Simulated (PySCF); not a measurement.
Input for PySCF:
```python
from pyscf import gto, scf, dft

mol = gto.Mole()
mol.atom = '''
    C     0.068626    0.792572   -0.055419
    C     1.204515    0.986590    0.063759
    Cl   -0.685579   -0.877767    0.148316
    H    -0.684478    1.577382    0.092213
    H     2.109926    0.311829    0.151721
    H     1.658234    2.111130    0.059193
'''
mol.basis = '6-31g'
mol.charge = 0
mol.spin = 0
mol.verbose = 4
mol.build()

mf = dft.RKS(mol)
mf.xc = 'tpss'
mf.kernel()
g = mf.nuc_grad_method()
grad = g.kernel()
```

### Question
Estimate the Mulliken (on the basis functions themselves) charges in atom order that TPSS/6-31G, gradient (PySCF) returns for this input.

### Answer
C1 -0.28, C2 -0.25, Cl3 -0.01, H4 0.20, H5 0.19, H6 0.16

### Question
Estimate the total energy that TPSS/6-31G, gradient returns for this input.

### Answer
-538.1078 Eh

### Question
What nuclear repulsion energy does TPSS/6-31G, gradient give?

### Answer
88.6655 Eh

### Question
Give the dipole moment at the level TPSS/6-31G, gradient.

### Answer
2.42 D
